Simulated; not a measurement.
# Abstraction of H: AlH2Br + CBrCl2 → AlHBr + CHBrCl2

Species: AlH2Br `[AlH2][Br]`, singlet; CBrCl2 `Cl[C](Cl)Br`, doublet; AlHBr `[AlH][Br]`, doublet; CHBrCl2 `ClC(Cl)Br`, singlet. A radical takes H: the energy is the difference in strength between the Al–H bond broken and the C–H bond made.

Shapes, held fixed at every level: PBE0-D4/def2-TZVP. Programs: an electronic-structure code. The zero-point and thermal change to 298 K, harmonic and unscaled (PBE0-D4/def2-TZVP), is +11.9 kJ/mol.

```tsv
level	kind	ΔH(298 K) (kJ/mol)	less CCSD(T)/def2-TZVPP	core time (sum over the molecules)
HF/def2-SVP	Hartree–Fock	-24.8	+16.5	–
SPW92/def2-TZVPP	LDA	-48.2	-6.9	12 s
r2SCAN-D4/def2-TZVPP	meta-GGA	-33.4	+7.9	49 s
PBE0-D4/def2-TZVPP	global hybrid	-41.9	-0.6	29 s
wB97X-V/def2-TZVPP	range-separated hybrid	-31.1	+10.2	76 s
B2PLYP/def2-TZVPP	double hybrid	-37.3	+4.0	41 s
CCSD(T)/def2-SVP	coupled cluster or CI	-35.3	+6.0	34 s
CCSD(T)/def2-TZVPP	coupled cluster or CI	-41.3	0.0	10 min
```

The highest level, CCSD(T)/def2-TZVPP, gives ΔH(298 K) = -41.3 kJ/mol; the levels span -48.2 to -24.8. The column of differences is taken from that level and isn't an error. No measured value is set beside it here. Open shells run unrestricted. Relativity is left out for Br. Outer-core shells of Br are correlated, in sets that cover them unevenly. Core time is wall time times threads, on shared x86 and Arm servers, and rough.

Timing: 32 timed runs behind this (inputs of 3 to 5 atoms) needed 0.6 s to 2.1 min of wall time each (median 4.7 s), on 2 to 4 threads of AMD EPYC 7R13 or Arm Neoverse V1 (where recorded). For example: PBE0-D4/def2-TZVPP single point (4 runs), 1.7 to 3.6 s each; PBE0-D4/def2-TZVP vibrational analysis (4 runs), 25 to 66 s each. This isn't a like-for-like benchmark. Some hosts were shared, so the times are rough. The program was a development build.
